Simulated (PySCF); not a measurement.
Screening by computed properties: pick the candidate that meets the target.

Species are written as SMILES; each is one conformer at its optimised geometry, gas phase, non-relativistic unless stated. Electronic properties by PySCF.

Dipoles, sizes and rotational constants follow the conformer. The torsions of the flexible species, by atom-mapped SMILES:
- `[CH3:1][O:2][SiH2:3][NH:4][SiH2:5][C:6]#[N:7]`: C1–O2–Si3–N4 180°, O2–Si3–N4–Si5 -179°, Si3–N4–Si5–C6 180°
- `[NH2:1][SiH2:2][PH:3][SiH2:4][SiH3:5]`: N1–Si2–P3–Si4 -64°, Si2–P3–Si4–Si5 -106°, H–N1–Si2–P3 -174°, H–N1–Si2–P3 -35°
- `[CH2:1]=[CH:2][SiH2:3][C@H:4]([Cl:5])[SiH2:6][OH:7]`: C1–C2–Si3–C4 8°, C2–Si3–C4–Cl5 -171°, Si3–C4–Si6–O7 177°, H–O7–Si6–C4 -49°

Question: Wanted: electronic spatial extent ⟨r²⟩ about the centre of nuclear charge below 1700 bohr² (B3LYP/def2-SVPD) and lowest singlet excitation below 5.4 eV (TDDFT B3LYP/def2-SVPD), at GFN2-xTB geometries. Which candidate meets both?
A. `CO[SiH2]N[SiH2]C#N`
B. `N[SiH2]P[SiH2][SiH3]`
C. `C(=C1CCC1)F`
D. `C=C[SiH2][C@H](Cl)[SiH2]O`

Answer: B. Computed values:
```csv
species,electronic spatial extent ⟨r²⟩ about the centre of nuclear charge,lowest singlet excitation
C(=C1CCC1)F,622 bohr²,6.27 eV
N[SiH2]P[SiH2][SiH3],1581 bohr²,5.28 eV
C=C[SiH2][C@H](Cl)[SiH2]O,1640 bohr²,5.93 eV
CO[SiH2]N[SiH2]C#N,1798 bohr²,5.60 eV
```

Cost: 4 timed runs behind this (TDDFT B3LYP/def2-SVPD; inputs of 13 to 16 atoms) took 22 to 53 s of wall time each, on one thread of Arm Neoverse V1 or Arm Neoverse V2 (where recorded). Some hosts were shared, so the times are rough.
